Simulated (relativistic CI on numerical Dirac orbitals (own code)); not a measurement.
**Ions with 58 electrons, Pt XXI to Bk XL**

Method of calculation: Dirac-Coulomb-Breit CI, separate exchange-only KLI orbitals for each configuration, QED by a radiative potential, unscaled Slater integrals (own radial code, finite nucleus).

Configurations in the expansion (outside the closed core [Ar] 3d10 4s2): 4p⁶4d¹⁰4f¹⁰5s², 4p⁶4d¹⁰4f¹², 4p⁶4d¹⁰4f⁴5s²5p⁶, 4p⁶4d¹⁰4f¹¹5s, 4p⁶4d¹⁰4f¹¹6s, 4p⁶4d⁹4f¹²5s, 4p⁵4d¹⁰4f¹²5s. The list is cut by size and lacks configurations that can hold low levels.

Energies above each ion's lowest level, in eV. Levels are followed by their leading LS label, which can pass from one level to another where the coupling changes.

```
      Ion  4p⁶4d¹⁰4f¹² ³H6  4p⁶4d¹⁰4f¹² ³F4  4p⁶4d¹⁰4f¹² ³H5  4p⁶4d¹⁰4f¹² ³H4  4p⁶4d¹⁰4f¹² ³F3  4p⁶4d¹⁰4f¹² ³P2  4p⁶4d¹⁰4f¹² ¹I6
   Pt XXI                0           1.3598           3.2745           4.4936           4.9559           8.4705           9.8665
  Au XXII                0           1.3936           3.6297           4.9053           5.3694           8.9925           10.421
 Hg XXIII                0           1.4263           4.0101           5.3413           5.8079           9.5413           10.998
  Tl XXIV                0           1.4578            4.417           5.8029           6.2726           10.118           11.598
   Pb XXV                0           1.4883           4.8514           6.2914           6.7647           10.724           12.222
  Bi XXVI                0           1.5179           5.3146            6.808           7.2854            11.36           12.873
At XXVIII                0           1.5749           6.3321           7.9306           8.4177           12.727           14.259
  Rn XXIX                0           1.6024            6.889           15.105           9.0319           13.461           14.997
   Fr XXX                0           1.6294           7.4796           16.328           9.6798           14.228           15.766
  Ra XXXI                0           1.6558           8.1052           17.622           10.363           15.032           16.569
 Ac XXXII                0           1.6819           8.7671           18.989           11.082           15.872           17.407
Th XXXIII                0           1.7076           9.4668           20.432           11.839            16.75            18.28
 Pa XXXIV                0            1.733           10.205           21.953           12.636           17.668           19.191
 Cm XXXIX                0           1.8576           14.532           30.832           17.253           22.892           24.361
    Bk XL                0           1.8824           15.534           32.882           18.313           24.074           25.528
```

The lowest level keeps the configuration 4p⁶4d¹⁰4f¹² and J = 6 throughout.

Between Z = 90 and 97 the energy of 4p⁶4d¹⁰4f¹² ³F4 follows a local power law Z^1.3. For orientation: electrostatic splittings inside a shell grow about linearly with the screened charge, excitations that change n as its square, and fine structure as its fourth power; written in Z itself the exponents are larger, since the screened charge grows faster in proportion.

Cost: 15 timed runs behind this took 0.89 to 0.97 s of wall time each (median 0.94 s), on one thread (processor not recorded).
